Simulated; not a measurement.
Calculated with an electronic-structure code (gas phase, PBE0-D4/def2-TZVP geometries, no zero-point term in ΔE). CCSD(T)/CBS is the MP2 limit (def2-TZVPP, def2-QZVPP) plus CCSD(T) − MP2 in def2-TZVPP, frozen cores. Functionals use def2-TZVPP. B3LYP here is the variant with VWN-RPA as its local correlation; programs differ in this. For Br outer-core shells are correlated without core-valence functions, which leaves a few kJ/mol of doubt a bond. Scalar relativity is left out up to krypton. Each species was taken in one conformer, which may not be the lowest.

`FC([SiH3])Br` + `O[SiH3]` → `FC([SiH3])O[SiH3]` + HBr  (substitution at a C–Br bond)

```csv
level,ΔE (kcal/mol),difference from CCSD(T)/CBS
PBE-D4,2.1,-0.2
r2SCAN-D4,1.6,-0.7
PBE0-D4,1.5,-0.8
B3LYP-D4,0.7,-1.6
ωB97X-V,0.2,-2.1
ωB97M-V,0.9,-1.4
B2PLYP,1.6,-0.7
PBE,2.6,0.3
r2SCAN,1.8,-0.5
B3LYP,1.2,-1.1
HF/def2-TZVPP,-1.2,-3.5
MP2/def2-TZVPP,2.9,0.6
SCS-MP2/def2-TZVPP,2.1,-0.2
HF/def2-QZVPP,-1.2,-3.5
MP2/def2-QZVPP,3.5,1.2
HF/CBS(def2),-1.2,-3.5
CCSD(T)/CBS,2.3,0
```

Largest T1 diagnostic among the species: 0.012.

In def2-TZVPP, CCSD(T) changes the Hartree–Fock value by +2.3 kcal/mol (the triples alone add +0.4 kcal/mol) and MP2 changes it by +4.1 kcal/mol.

CCSD(T)/CBS has its own doubt, a few kJ/mol and more with outer-core shells, so smaller differences from it don't rank the levels.

Wall-clock times of runs on species here (2 to 12 atoms): PBE-D4/def2-TZVPP single point (4 runs), 0.55 to 3 s each; CCSD(T)/def2-TZVPP single point (4 runs), 0.89 s to 4.1 min each. They ran on 2 to 4 threads of AMD EPYC 7R13 or Arm Neoverse V1 (where recorded). Some hosts were shared, so the times are rough. The program was a development build.
